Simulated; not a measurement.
A set of 12 reactions (ligand exchange), with CCSD(T)/CBS values in kJ/mol:

| reaction | ΔE |
| --- | --- |
| `N[SiH](F)CF` + `OCF` → `N[SiH](F)OCF` + `CF` | -126.5 |
| `[SH][GaH][Cl]` + `CCNC` → `CC[N](C)[GaH][Cl]` + H₂S | 39.3 |
| `C[Si](O)([SiH3])Cl` + CH₃OH → `CO[Si](O)([SiH3])Cl` + CH₄ | -114.9 |
| `[F][Ge]([F])([F])[SeH]` + `N=C=O` → `O=C=[N][Ge]([F])([F])[F]` + H₂Se | 18.5 |
| `CN[BH][AlH2]` + `O[SiH2]O` → `O[SiH2][O][AlH2]` + `BNC` | -196.7 |
| `NB(F)S` + `C[SiH2]O` → `C[SiH2]OB(N)F` + H₂S | -71.5 |
| `[SiH3][Si]1([SiH3])BC1` + `[OH][MgH]` → `[MgH][O][SiH3]` + `[SiH3][SiH]1BC1` | -105.8 |
| `C=C[Si](N)(Cl)OC` + H–F → `CO[Si](N)(F)Cl` + `C=C` | -144.2 |
| `O[B](F)[GeH3]` + `OC(F)(F)F` → `FC(F)(F)[O][GeH3]` + `OBF` | -46.6 |
| `[F][Ga]([SiH3])[Cl]` + `CO[SiH](O)Cl` → `CO[SiH](Cl)O[SiH3]` + `[F][GaH][Cl]` | -73.6 |
| `B[SiH2]CS` + `C=N` → `B[SiH2]N=C` + CH₃SH | -39.6 |
| `[OH][Hf]([Cl])([Cl])[SeH]` + H–F → `[OH][Hf]([F])([Cl])[Cl]` + H₂Se | -70.6 |

Gas-phase electronic energies from the program, PBE0-D4/def2-TZVP geometries. CCSD(T)/CBS adds triple-zeta CCSD(T) − MP2 to the extrapolated MP2 energy (def2 sets, frozen cores). This one scheme is used for every species. Functionals use def2-TZVPP. B3LYP here is the variant with VWN-RPA as its local correlation; programs differ in this. def2 core potentials past Kr. For Ga, Ge, Hf, Mg, Se outer-core shells are correlated without core-valence functions, which leaves a few kJ/mol of doubt a bond. Scalar relativity is left out up to krypton. Each species was taken in one conformer, which may not be the lowest.

Task: Give the mean, mean absolute and largest difference (level minus CCSD(T)/CBS, kJ/mol) for: PBE-D4, r2SCAN-D4, B3LYP-D4, ωB97M-V, B2PLYP, PBE0, HF/def2-TZVPP, MP2/def2-TZVPP, CCSD/def2-TZVPP, CCSD(T)/def2-TZVPP, HF/def2-QZVPP, MP2/def2-QZVPP, HF/CBS(def2), MP2/CBS(def2). (Best estimate.)

Result: Computed: 
```tsv
level	mean	mean absolute	largest
PBE-D4	12.4	13.9	25.2
r2SCAN-D4	0.8	5.5	-15.0
B3LYP-D4	-2.2	4.8	-15.4
ωB97M-V	-1.4	3.9	-15.9
B2PLYP	-4.3	5.7	-14.5
PBE0	8.0	10.0	18.3
HF/def2-TZVPP	-18.1	22.5	-34.3
MP2/def2-TZVPP	-2.7	4.8	-8.4
CCSD/def2-TZVPP	-4.4	4.6	-10.6
CCSD(T)/def2-TZVPP	-1.9	2.0	-7.9
HF/def2-QZVPP	-19.9	24.0	-36.6
MP2/def2-QZVPP	-2.2	4.6	-9.5
HF/CBS(def2)	-20.1	24.3	-36.9
MP2/CBS(def2)	-0.8	4.3	9.8
```

The largest T1 diagnostic in the set is 0.018, for `N=C=O` (customary mark 0.02).

CCSD(T)/CBS is a level of theory with its own doubt, and the functionals carry their triple-zeta basis error, so these figures describe this set and don't rank the functionals.

Wall times of runs on species here (2 to 15 atoms): PBE-D4/def2-TZVPP single point (45 runs), 0.2 to 13 s each on 2 to 4 threads, plus one NVIDIA H100 GPU for 5 of the runs; r2SCAN-D4/def2-TZVPP single point (45 runs), 0.45 to 28 s each on 2 to 4 threads, plus one NVIDIA H100 GPU for 5 of the runs; MP2/def2-QZVPP single point (29 runs), 3.5 to 40 s each on 2 to 4 threads, plus one NVIDIA H100 GPU for 7 of the runs; PBE0-D4/def2-TZVP vibrational analysis (35 runs), 1.2 s to 3.8 min each on 2 to 4 threads. They ran on various AMD EPYC, Arm Neoverse and Intel Xeon processors (where recorded). Some hosts and some GPUs were shared, and the program was a development build.
